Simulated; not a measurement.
C2H7AlGe (`[CH3][GeH]1[CH2][AlH]1`). Charge 0, multiplicity 1.

Cartesian coordinates in Å:
```
C -0.026 -0.662 -1.803
Ge 0.259 0.635 -0.361
C -0.703 0.166 1.378
Al 1.186 0.302 1.796
H 0.666 -0.473 -2.625
H 0.139 -1.674 -1.434
H -1.049 -0.580 -2.173
H -0.114 2.056 -0.837
H -1.121 -0.845 1.346
H -1.467 0.860 1.730
H 2.232 0.215 2.983
```

Question: What are the harmonic wavenumbers in cm⁻¹ at PBE0-D4/def2-TZVP (finite differences of forces, unscaled)? (Best estimate.)

Answer: Computed: 79, 119, 135, 301, 320, 353, 415, 537, 569, 600, 607, 699, 785, 825, 835, 855, 1252, 1341, 1451, 1454, 1917, 2096, 3060, 3065, 3147, 3151, 3158.

Question: Is this a minimum?

Answer: Yes, all 27 modes are real.

Question: Give the ideal-gas thermochemistry at 298.15 K and 1 bar (rigid rotor, harmonic oscillator; point group C1, symmetry number 1).

Answer: Zero-point energy 198.1 kJ/mol; H(298) − E = 220.5 kJ/mol; entropy 355.1 J/(mol·K), of which translation 169.6, rotation 110.9, vibration 74.5; G(298) − E = 114.6 kJ/mol. Modes under 100 cm⁻¹ are hindered rotations or soft bends, so the harmonic entropy is rough.

Wall-clock times of runs on this molecule (11 atoms): PBE0-D4/def2-TZVP relaxation, 31 s; PBE0-D4/def2-TZVP vibrational analysis, 2 min. They ran on 4 threads of Intel Xeon Platinum 8375C. The hosts were shared with other jobs. The program was a development build.
